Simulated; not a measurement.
C18H24⁺, a nanocrystal cut from hexagonal diamond, relaxed as a doublet with UKS r2SCAN-D4/def2-SVP, starting from the r2SCAN-D4/def2-SVP geometry of the neutral singlet. Force threshold 0.03 eV/Å.

Start:

| atom | x (Å) | y (Å) | z (Å) |
| --- | --- | --- | --- |
| C1 | -0.735 | -1.000 | 2.739 |
| C2 | 0.551 | -1.781 | 2.360 |
| C3 | -1.116 | -0.050 | 1.600 |
| C4 | 0.024 | 0.948 | 1.338 |
| C5 | 1.023 | -1.350 | 0.968 |
| C6 | 1.325 | 0.157 | 0.954 |
| C7 | -0.337 | 1.912 | 0.197 |
| C8 | 0.811 | 2.895 | -0.047 |
| C9 | 1.801 | 0.611 | -0.435 |
| C10 | 2.095 | 2.114 | -0.427 |
| C11 | -1.371 | -0.846 | 0.310 |
| C12 | -0.069 | -1.637 | -0.075 |
| C13 | -1.755 | 0.089 | -0.849 |
| C14 | -0.605 | 1.085 | -1.071 |
| C15 | 0.384 | -1.212 | -1.481 |
| C16 | 0.696 | 0.293 | -1.456 |
| C17 | -2.003 | -0.724 | -2.123 |
| C18 | -0.719 | -1.505 | -2.502 |
| H19 | -0.585 | -0.420 | 3.666 |
| H20 | -1.572 | -1.691 | 2.936 |
| H21 | 1.354 | -1.597 | 3.093 |
| H22 | 0.367 | -2.869 | 2.365 |
| H23 | -2.032 | 0.509 | 1.867 |
| H24 | 0.200 | 1.536 | 2.258 |
| H25 | 1.939 | -1.905 | 0.694 |
| H26 | 2.123 | 0.367 | 1.690 |
| H27 | -1.256 | 2.465 | 0.468 |
| H28 | 0.972 | 3.502 | 0.860 |
| H29 | 0.526 | 3.600 | -0.847 |
| H30 | 2.715 | 0.051 | -0.706 |
| H31 | 2.911 | 2.325 | 0.285 |
| H32 | 2.463 | 2.421 | -1.421 |
| H33 | -2.202 | -1.553 | 0.486 |
| H34 | -0.279 | -2.723 | -0.081 |
| H35 | -2.669 | 0.648 | -0.575 |
| H36 | -0.883 | 1.771 | -1.892 |
| H37 | 1.302 | -1.767 | -1.748 |
| H38 | 1.040 | 0.602 | -2.460 |
| H39 | -2.850 | -1.412 | -1.960 |
| H40 | -2.306 | -0.044 | -2.938 |
| H41 | -0.912 | -2.591 | -2.531 |
| H42 | -0.369 | -1.224 | -3.510 |

| step | energy (eV) | largest force component (eV/Å) | SCF passes |
| --- | --- | --- | --- |
| 1 | -19027.0007 | 1.127 | 118 |
| 2 | -19027.1722 | 0.481 | 26 |
| 3 | -19027.2324 | 0.147 | 26 |
| 4 | -19027.2377 | 0.053 | 28 |
| 5 | -19027.2385 | 0.017 | 28 |

Force components are those of the run's own axes.

End:

```xyz
42

C    -0.711   -0.981    2.759
C     0.565   -1.757    2.382
C    -1.132   -0.063    1.610
C     0.041    0.950    1.337
C     1.022   -1.373    0.974
C     1.320    0.173    0.960
C    -0.363    1.886    0.202
C     0.817    2.884   -0.050
C     1.792    0.576   -0.435
C     2.082    2.114   -0.425
C    -1.351   -0.831    0.305
C    -0.067   -1.612   -0.074
C    -1.774    0.076   -0.850
C    -0.589    1.087   -1.079
C     0.380   -1.233   -1.487
C     0.689    0.310   -1.457
C    -1.991   -0.702   -2.149
C    -0.715   -1.478   -2.526
H    -0.568   -0.386    3.674
H    -1.547   -1.669    2.974
H     1.380   -1.570    3.099
H     0.390   -2.847    2.402
H    -2.042    0.499    1.876
H     0.187    1.517    2.273
H     1.938   -1.921    0.700
H     2.118    0.343    1.702
H    -1.272    2.447    0.471
H     0.953    3.476    0.868
H     0.504    3.573   -0.850
H     2.708    0.027   -0.705
H     2.898    2.293    0.292
H     2.449    2.390   -1.425
H    -2.191   -1.535    0.485
H    -0.268   -2.704   -0.083
H    -2.682    0.639   -0.578
H    -0.901    1.754   -1.901
H     1.298   -1.781   -1.754
H     1.029    0.580   -2.471
H    -2.845   -1.386   -2.001
H    -2.295   -0.009   -2.949
H    -0.908   -2.564   -2.573
H    -0.348   -1.193   -3.524
```

By distances, no bond broke or formed. The bond that changes most is C13–C14, from 1.54 to 1.57 Å (atoms count from 1).

No frequencies were taken in this run, so the end may be a saddle point.

It took 94 s on 2 threads of AMD EPYC 7R13 on a shared host and a share (18 GiB) of an NVIDIA H100 80GB HBM3, peak host memory 1.6 GiB.
